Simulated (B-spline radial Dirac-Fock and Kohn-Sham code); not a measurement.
# EELS cross sections of the Ts O3 (5p3/2) edge

System: the Ts atom, [Rn] 5f14 6d10 7s2 7p5 (predicted ground configuration). Method: the first Born approximation with generalised oscillator strengths from a Dirac-Hartree-Slater potential (longitudinal and transverse terms; continuum final states only, so no white lines or fine structure). Computed with a radial atomic solver. The edge is taken at 583.6 eV (orbital energy of the model).

Generalised oscillator strength df/dE of the whole subshell in 10⁻³ per eV, against momentum transfer:

```csv
q (1/a₀),10 eV above,20 eV above,30 eV above,300 eV above
0.0400,1.54,1.47,1.43,0.964
0.0695,1.54,1.47,1.43,0.964
0.121,1.54,1.47,1.43,0.964
0.210,1.54,1.47,1.43,0.965
0.365,1.54,1.48,1.44,0.968
0.634,1.56,1.50,1.45,0.977
1.10,1.62,1.56,1.53,1.00
1.91,1.88,1.81,1.83,1.08
3.33,2.76,2.61,2.86,1.33
5.78,2.53,2.28,2.77,2.03
10.0,0.475,0.412,0.537,0.885
17.5,0.00315,0.00334,0.00563,0.0246
30.3,0.000616,0.000523,0.000560,0.00118
```

As q goes to zero the values tend to the optical oscillator strength. At 300 eV above the edge the largest value on this grid is at q = 5.78 per a₀; a free electron at rest would take up the loss of 884 eV at q = 8.06 per a₀, where the Bethe ridge forms once the loss is well above the edge energy.
